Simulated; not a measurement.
Np23+, 70 electrons, occupied as [Xe] 4f14 5d2 (the NIST ground configuration). All-electron calculation, non-relativistic Kohn-Sham, TPSS, spin-polarised, spherical densities, point nucleus; open shells are filled with parallel spins first (spin-orbit coupling, left out, can overturn this in heavy ions); meta-GGA in the generalised Kohn-Sham scheme; relativity is left out, which matters for an element this heavy. Program: a radial shooting solver on a logarithmic mesh with Libxc functionals.

Radial electron density D(r) = 4 pi r^2 rho(r):

```
   r/bohr * D(r) (the largest magnitude, 171, reaches the edge; | marks zero)
0.0006167 |*
 0.000816 |*
  0.00108 | *
 0.001429 |   *
  0.00189 |     *
 0.002501 |        *
 0.003309 |             *
 0.004378 |                   *
 0.005793 |                          *
 0.007665 |                                 *
  0.01014 |                                     *
  0.01342 |                                      *
  0.01775 |                                    *
  0.02349 |                                    *
  0.03108 |                                          *
  0.04113 |                                                    *
  0.05441 |                                                      *
    0.072 |                                                *
  0.09526 |                                                *
    0.126 |                                                     *
   0.1668 |                                            *
   0.2189 |                                  *
   0.2896 |                                       *
   0.3832 |                              *
   0.5071 |             *
   0.6709 |        *
   0.8877 |   *
    1.175 |*
    1.554 *
    2.056 *
```

D(r) has 4 maxima, at r = 0.0122, 0.0498, 0.126, 0.299 bohr, and minima at 0.0207, 0.0831, 0.221 bohr, inside which lie 1.90, 11.43, 31.04 electrons.

Run time: the calculation behind this took 0.25 s on one thread (processor not recorded).
